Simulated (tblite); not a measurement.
Species: C3H5F3O3Si.
Bonds: O1–C2 (double), C2–O3, C2–C4, C4–O5, O5–Si6, Si6–C7, C7–F8, C7–F9, C7–F10. Hydrogens: H11 on O3; H12, H13 on C4; H14, H15 on Si6.

The geometry is computed with GFN2-xTB (gas phase).

(1) What internal coordinates does the optimisation give?

## Answers

(1) 
| bond | length (pm) |
| --- | --- |
| O1=C2 | 119.7 |
| C2–O3 | 133.2 |
| C2–C4 | 151.6 |
| C4–O5 | 138.9 |
| O5–Si6 | 161.0 |
| Si6–C7 | 196.0 |
| C7–F8, C7–F9, C7–F10 | 135.1 |
| O3–H11 | 97.1 |
| C4–H12, C4–H13 | 109.8 |
| Si6–H14, Si6–H15 | 145.4 |

Bonds in one row agree within 1 pm and their mean is given. A selection of angles:
| angle | degrees |
| --- | --- |
| O1–C2–O3 | 123.8 |
| O1–C2–C4 | 123.9 |
| O3–C2–C4 | 112.3 |
| C2–C4–O5 | 115.8 |
| C4–O5–Si6 | 135.5 |
| O5–Si6–C7 | 110.5 |
| Si6–C7–F8 | 113.5 |
| Si6–C7–F9 | 112.1 |
| F8–C7–F9 | 105.7 |
| H11–O3–C2 | 112.4 |

Torsions: O1–C2–C4–O5 -178° (antiperiplanar); C2–C4–O5–Si6 10° (synperiplanar); C4–O5–Si6–C7 54° (synclinal); O5–Si6–C7–F8 122° (anticlinal); H11–O3–C2–O1 4° (synperiplanar). The mirror-image conformer, all signs reversed, is as good.

Of the pairs four or more bonds apart, O3···Si6 is among the closest relative to their van der Waals radii: 2.63 Å, 73 % of the sum of Bondi's values. O3 (acid hydroxyl oxygen) is bent (angle 112.4°). The 3 C–O bonds span 1.197 Å (O1=C2, drawn double) to 1.389 Å (C4–O5, drawn single), a spread of 0.192 Å. Si6 (oxygen-bound silicon) is distorted tetrahedral (angles from 98.8° to 118.5°).

Point group: C1 (no symmetry element, even within 0.4 Å). Its GFN2-xTB frequencies are all real (lowest 34 cm⁻¹). The numbers are those of one conformer (O1–C2–O3–H 4°, O1–C2–C4–O5 -178°, C2–C4–O5–Si6 10°, C4–O5–Si6–C7 54°).

Hardware: one thread, Arm Neoverse V1 (aarch64), on a shared host. Cost: 1.9 s of wall time. This is the geometry optimisation.
